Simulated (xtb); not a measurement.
O3W, quintet, at a GFN2-xTB geometry of the parent state (such geometries of metal compounds can be far from the true shape) (another spin typed on purpose, not shown lowest).

xtb was given this input:
```
$ xtb mol.xyz --gfn 0 --chrg 0 --uhf 4 --json

# file mol.xyz
4

W      0.00000000    -0.00000000     0.00000000
O      1.55326011    -0.32437699    -0.69267094
O     -0.50238238    -0.83765245     1.42953865
O     -1.05087773     1.16202943    -0.73686771
```

**Question.** Estimate the total energy that xtb 6.7.1 with GFN0-xTB returns for this input.

**Answer.** -12.1564 Eh

**Question.** Estimate the partial charges in atom order that GFN0-xTB returns for this input.

**Answer.** W1 1.87, O2 -0.62, O3 -0.62, O4 -0.62
